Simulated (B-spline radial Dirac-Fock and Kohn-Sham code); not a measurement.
**Auger decay of the 4p1/2 hole in Bh²⁺**

System: the Bh²⁺ ion, configuration [Rn] 5f14 6d4 7s1 (predicted ground configuration).

Input file task.json (cfg lists n, l and occupation; rrms is the nuclear radius in fm):

```json
{"items": [{
  "Z": 107,
  "q": 2,
  "cfg": [[1, 0, 2], [2, 0, 2], [2, 1, 6], [3, 0, 2], [3, 1, 6], [3, 2, 10], [4, 0, 2], [4, 1, 6], [4, 2, 10], [4, 3, 14], [5, 0, 2], [5, 1, 6], [5, 2, 10], [5, 3, 14], [6, 0, 2], [6, 1, 6], [6, 2, 4], [7, 0, 1]],
  "A": 270,
  "rrms": 5.9733,
  "do": ["binding", "quiet", "decay"],
  "holes": ["K", "L1", "L2", "L3", "M1", "M2", "M3", "M4", "M5", "N1", "N2", "N3", "N4", "N5", "N6", "N7"]
}]}
```

Run with: `python xray_run.py task.json out`

Model: one-electron (LDA, Dirac) transition rates at Dirac-Fock energies. Program: a radial B-spline solver. Kinetic energies are configuration averages from the vacuum level; the two-hole energies are estimated from single-hole states.

```
transition  kinetic energy (eV)  width (meV)  share (%)
   N2-N4N6                24.13          533        3.5
   N2-N4N7                46.83         3450       22.8
   N2-N5N6                116.1         1780       11.8
   N2-N3O3                130.4          245        1.6
   N2-N5N7                145.9          401        2.7
   N2-N4O1                229.7          720        4.8
   N2-N4O2                330.9          622        4.1
   N2-N5O2                425.6          512        3.4
   N2-N4O3                485.4          552        3.7
   N2-N4O4                634.9          262        1.7
   N2-N4O5                657.1          325        2.1
   N2-N4O6                832.2          224        1.5
   N2-N4O7                836.4          417        2.8
   N2-N6O2                894.8          448        3.0
   N2-N7O2                921.2          668        4.4
   N2-N7O4               1225.0          362        2.4
```

Coster-Kronig rates are the weakest part of this model and often come out 1.5 to 2.5 times too large. Super-Coster-Kronig decay this fast strains the one-particle picture, and such widths tend to come out too large. The listed channels hold 76 % of the non-radiative rate. Summed by principal shells, of 15.1 eV in all: NNO 46.4 %, NNN 42.6 %, NNP 5.4 %, NOO 4.6 %, NOP 0.8 %.

Values without a named source are computed, but for edge energies of neutral atoms, which are taken from tables.
